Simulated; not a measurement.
A nudged elastic band was laid between two geometries of C2H6AlF + H2 (12 atoms, charge 0, multiplicity 1).

Computed with RKS PBE0-D4/def2-SVP.

| Property | Result |
| --- | --- |
| movable images | 5 |
| climbing image | yes |
| spring | 5.0 eV/Å² |
| optimiser | quadratic models (default) |
| start path | through a guess of the saddle point |
| force threshold | 0.03 eV/Å |
| iteration limit | 60 |
| end points | relaxed |

Initial state:

```xyz
12
Properties=species:S:1:pos:R:3
Al -0.168 0.501 0.307
C 1.688 0.023 0.658
C -1.101 0.354 -1.397
F -0.955 1.364 1.514
H -0.600 -1.592 1.210
H -1.237 -1.505 0.795
H 1.867 -0.205 1.721
H 2.346 0.871 0.403
H 2.030 -0.837 0.058
H -2.194 0.296 -1.270
H -0.775 -0.518 -1.988
H -0.901 1.249 -2.012
```

Final state:

```xyz
12
Properties=species:S:1:pos:R:3
Al -1.117 0.187 0.541
C 1.589 -0.375 0.685
C -1.088 0.262 -1.400
F -0.893 1.628 1.378
H 0.845 -1.192 0.701
H -1.602 -1.035 1.424
H 2.377 -0.649 1.399
H 1.171 0.592 1.011
H 2.002 -0.278 -0.327
H -2.035 0.683 -1.781
H -0.969 -0.733 -1.860
H -0.279 0.912 -1.771
```

Problem. Which bonds break or form, and what moves?

Solution. Bonds broken: Al1–C2, H5–H6. Bonds formed: Al1–H6, C2–H5. C2H6AlF + H2 becomes CH4 + CH4AlF.

Problem. Give the energies along the band, and the barrier.

Solution. The run converged. The highest image is number 3 of 0 to 6, 109.5 kJ/mol above the first end and 141.2 kJ/mol above the last; the last end lies 31.8 kJ/mol below the first. A vibrational analysis at the climbing image gives one clearly imaginary mode, 1302i cm⁻¹: a first-order saddle point. The orbitals stay closed-shell, which can raise the energy where a bond breaks towards radicals; this wasn't checked here.

| image | path coordinate (Å) | energy (kJ/mol) | Al1–C2 (Å) | H5–H6 (Å) | Al1–H6 (Å) |
| --- | --- | --- | --- | --- | --- |
| 0 | 0.00 | 0.0 | 1.95 | 0.77 | 2.32 |
| 1 | 0.68 | 1.9 | 1.95 | 0.77 | 2.31 |
| 2 | 1.35 | 28.0 | 1.96 | 0.78 | 2.08 |
| 3 | 2.03 | 109.5 | 2.11 | 1.07 | 1.75 |
| 4 | 2.75 | -4.7 | 2.49 | 1.77 | 1.60 |
| 5 | 3.47 | -30.3 | 2.73 | 2.34 | 1.58 |
| 6 | 4.19 | -31.8 | 2.77 | 2.56 | 1.58 |

Problem. What is the geometry of the highest image?

Solution. 
```xyz
12
Properties=species:S:1:pos:R:3
Al -0.572 0.295 0.402
C 1.438 -0.263 0.696
C -1.111 0.332 -1.456
F -0.969 1.497 1.498
H 0.199 -1.005 1.091
H -0.835 -1.253 1.180
H 1.906 -0.737 1.573
H 1.742 0.800 0.754
H 1.863 -0.707 -0.217
H -2.201 0.457 -1.557
H -0.828 -0.593 -1.984
H -0.634 1.176 -1.981
```

Problem. What are the harmonic wavenumbers there?

Solution. 1302i, 84, 103, 146, 192, 230, 419, 475, 596, 629, 689, 718, 731, 865, 1061, 1212, 1219, 1286, 1419, 1424, 1428, 1440, 1714, 2015, 3032, 3053, 3132, 3153, 3162, 3178 cm⁻¹.

The run took 2.6 min on 2 threads of Arm Neoverse V2 (shared host), peak memory 0.2 GiB.
